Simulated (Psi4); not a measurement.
Psi4 was given this input:
```
memory 2 GB

molecule {
0 1
F    -0.84302752   -1.17072944   -0.50769894
As    0.01319427   -0.00551619    0.42391172
F     1.41634737   -0.12051314   -0.56435604
F    -0.62169883    1.31146860   -0.48228800
}

set {
  basis cc-pvdz
  reference uks
}

energy('blyp')
print_variables()
```

Question: What does this run give for the nuclear repulsion energy, total energy, number of basis functions, dipole moment?

Answer: 
| Quantity | Result |
|---|---|
| nuclear repulsion energy | 325.7080 Eh |
| total energy | -2535.477284 Ha |
| number of basis functions | 69 |
| dipole moment | 2.58 D |
